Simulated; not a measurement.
Bh96+, 11 electrons, occupied as [Ne] 3s1.

Method: scalar-relativistic Kohn-Sham, PBE, spin-polarised, spherical densities, point nucleus; open shells are filled with parallel spins first (spin-orbit coupling, left out, can overturn this in heavy ions); computed with a radial shooting solver on a logarithmic mesh with Libxc functionals.

Energy parts (eV):
part                       energy
total                  -727438.20
kinetic                1031574.19
electron-nucleus      -1791520.34
Hartree                  39040.59
exchange-correlation     -6532.64

Orbitals (lengths in bohr, moments of r in powers of bohr; r(90%) holds 90 % of the orbital's charge):
orbital	occ.	eigenvalue (eV)	<1/r>	r(90%)	<r^4>
1s up	1	-181772.8	169.9	0.0201	8.127e-08
1s down	1	-181763.7	169.9	0.0201	8.127e-08
2s up	1	-44445.22	40.43	0.0696	9.746e-06
2s down	1	-44436.16	40.43	0.0696	9.737e-06
2p up	3	-36642.41	29.84	0.0712	0.00001068
2p down	3	-36633.60	29.85	0.0712	0.00001067
3s up	1	-18025.81	15.60	0.159	0.0002736
3s down	0	-17989.30	15.62	0.159	0.0002731

The highest occupied level is 3s up at -18025.8 eV. The density falls to 0.001 e/bohr^3 at r = 0.33 bohr.

Run time: the calculation behind this took 0.11 s (wall time) on one thread (processor not recorded).
